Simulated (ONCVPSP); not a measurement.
## Transferability test, ONCV potential for Ac

```json
{"Element": "Ac (Z = 89)", "Generator": "ONCVPSP 4.0.1", "Type": "optimised norm-conserving Vanderbilt (ONCV)", "Functional": "PBE", "Relativity": "scalar-relativistic", "Frozen core": "[Xe] 4f14", "Valence charge": "21", "Reference configuration": "5d10 6s2 6p6 6d2 7s1", "Partial waves": "6s+7s: rc 2.25 bohr, ncon 3, nbas 6, qcut 4.9 1/bohr, 3 projectors, debl 3.8 Ha; 6p: rc 3.00 bohr, ncon 4, nbas 7, qcut 3.7 1/bohr, 2 projectors, debl 0.4 Ha; 5d+6d: rc 1.75 bohr, ncon 4, nbas 9, qcut 8.2 1/bohr, 2 projectors; f scattering state at 0.13 Ha: rc 3.05 bohr, ncon 3, nbas 7, qcut 3.9 1/bohr, 1 projector", "Local potential": "polynomial inside 1.25 bohr (lpopt 5, dvloc0 0 Ha)", "Core correction": "Teter function fitted to the true core (icmod 2), fcfact 0.3"}
```

In the p channel the program set the typed energies aside and used -0.713, 0.250 Ha.

Energies are relative to the spin-unpolarised reference configuration 5d10 6s2 6p6 6d2 7s1; without spin polarisation the order of configurations can differ from experiment.

Give the all-electron excitation energy and the error of the potential for: 5d10 6s2 6p6 6d1 7s2; 5d10 6s2 6p6 6d1 7s1; 5d10 6s2 6p6 6d1 7s0; 5d10 6s2 6p6 6d0 7s2.

| valence configuration | charge | ΔE all-electron (eV) | error AE − PS (meV) |
| --- | --- | --- | --- |
| 5d10 6s2 6p6 6d1 7s2 | 0 | -1.745 | +2.7 |
| 5d10 6s2 6p6 6d1 7s1 | +1 | 4.514 | +1.7 |
| 5d10 6s2 6p6 6d1 7s0 | +2 | 15.764 | -0.2 |
| 5d10 6s2 6p6 6d0 7s2 | +1 | 3.378 | +3.5 |

Note: ghosts flagged at negative energy: s at -125.2 eV, p at -33.5 eV; GHOST(+) flagged for f at 17.6 eV. A true bound ghost makes a file unfit for plane-wave use.

Cost: the ONCVPSP run behind this needed 6.5 s (wall time) on one thread (processor not recorded).
